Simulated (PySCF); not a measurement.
# AtCl: from constants to spectrum

PBE0 constants of AtCl, ¹Σ⁺ (singlet), closed shell (At cc-pVTZ-PP with ECP60, Cl cc-pV(T+d)Z; scalar-relativistic core potentials (PySCF 2.14); masses 209.9871 and 34.9689 u):

```
ωe              : 370.1 cm⁻¹
ωexe            : 1.1 cm⁻¹
Be              : 0.096802 cm⁻¹
αe              : 0.000375 cm⁻¹
D (centrifugal) : 2.65e-08 cm⁻¹
De to At + Cl   : 2.32 eV
```

(1) Give the vibrational terms G(v) and spacings up to v = 6.

(2) How well does the Morse estimate ωe²/(4ωexe) reproduce De, and what is D0?

These are scalar-relativistic numbers at best; spin–orbit coupling would shift them, the dissociation energy most.

Answers

(1) G(v) = ωe(v+½) − ωexe(v+½)².

```
v  G(v) (cm⁻¹)  G(v) − G(v−1)  Bv (cm⁻¹)
0        184.8                   0.09661
1        552.7          367.9    0.09624
2        918.4          365.7    0.09586
3       1281.9          363.5    0.09549
4       1643.2          361.3    0.09511
5       2002.3          359.1    0.09474
6       2359.2          356.9    0.09436
```

(2) It gives 3.86 eV, 166 % of the computed De. D0 = De − G(0) = 2.32 − 0.02 = 2.30 eV.
